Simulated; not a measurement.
Results of a calculation; reference values are marked as such.
How relativity changes the ionisation of the radon ion Rn+ ([Hg] 6p5) to Rn2+ ([Hg] 6p4). Spin-unpolarised spherical Kohn-Sham, PBEsol, point nucleus unless stated (finite: rms radius 5.6915 fm), a radial shooting solver on a logarithmic mesh with Libxc functionals. A level marked "c x" has the speed of light scaled by that factor and shares open shells by 2j + 1; other Dirac levels either fill j = l - 1/2 first or share by 2j + 1.

level                               E(Rn+) (hartree)  E(Rn2+) (hartree)  IE (eV)   HOMO  <r> HOMO (bohr)
non-rel.                                 -21865.3240        -21864.5790   20.274     6p            2.401
scalar-rel.                              -23550.1106        -23549.3598   20.431     6p            2.343
scalar-rel., finite nucleus              -23540.9085        -23540.1576   20.434     6p            2.343
Dirac, 2j+1 shares                       -23614.8035        -23614.0427   20.703  6p3/2            2.431
Dirac, low j first                       -23614.8522        -23614.1504   19.096  6p3/2            2.437
Dirac, 2j+1 shares, finite nucleus       -23605.4600        -23604.6991   20.706  6p3/2            2.431
Dirac, c x 0.85                          -24573.9320        -24573.1573   21.081  6p3/2            2.455
Dirac, c x 2                             -22234.5379        -22233.7905   20.340  6p3/2            2.406
Dirac, c x 100                           -21865.4649        -21864.7199   20.274  6p3/2            2.401

NIST Atomic Spectra Database: 19.0 eV (theoretical). The relativistic part of the total energy of Rn+ is -1740 hartree (Dirac, 2j+1 shares, finite nucleus), 8 % of the non-relativistic value. Spin polarisation and multiplet splitting of open shells are left out at every level.

Beside tabulated values, note that relativity, absent from the non-relativistic runs, is large for the heavy elements, and spin-unpolarised runs miss the spin-polarisation part of the exchange energy of open shells, and scalar-relativistic runs lack spin-orbit coupling.

Cost: 18 timed runs behind this took 0.13 to 0.22 s of wall time each (median 0.2 s), on one thread (processor not recorded).
